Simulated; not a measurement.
Ionisation of neutral actinium, [Rn] 6d1 7s2, to [Rn] 7s2 as the strength of local exchange is varied. All-electron calculation, scalar-relativistic Kohn-Sham, Slater X-alpha exchange (alpha = 2/3 is LDA exchange), no correlation, spin-unpolarised, spherical densities, finite nucleus; Fermi nuclear charge, rms radius 5.6697 fm. Program: a radial shooting solver on a logarithmic mesh with Libxc functionals.

alpha  E(Ac) (hartree)  exchange (hartree)  IE (eV)  -e of the level emptied (eV)  <r> of it (bohr)
0.637      -25650.1584           -403.1563    4.068                    1.326 (6d)             3.762
0.667      -25669.2923           -422.4569    4.277                    1.489 (6d)             3.690
0.677      -25675.6734           -428.8967    4.348                    1.544 (6d)             3.668
0.686      -25681.4177           -434.6952    4.412                    1.595 (6d)             3.647
0.848      -25785.0352           -539.5007    5.640                    2.593 (6d)             3.344
0.915      -25828.0105           -583.0857    6.185                    3.053 (6d)             3.242
1.043      -25910.3099           -666.7422    7.288                    4.001 (6d)             3.075

NIST Atomic Spectra Database: 5.380 eV (measured). The Delta-SCF value meets it near alpha = 0.81. Spin polarisation and multiplet splitting are left out, so open shells lie too high by an amount that depends on their filling. Spin-orbit splitting is averaged out at the scalar-relativistic level.

Beside tabulated values, note that spin-unpolarised runs miss the spin-polarisation part of the exchange energy of open shells, and scalar-relativistic runs lack spin-orbit coupling.

Cost: 14 timed runs behind this needed 0.25 to 0.27 s of wall time each (median 0.26 s), on one thread (processor not recorded).
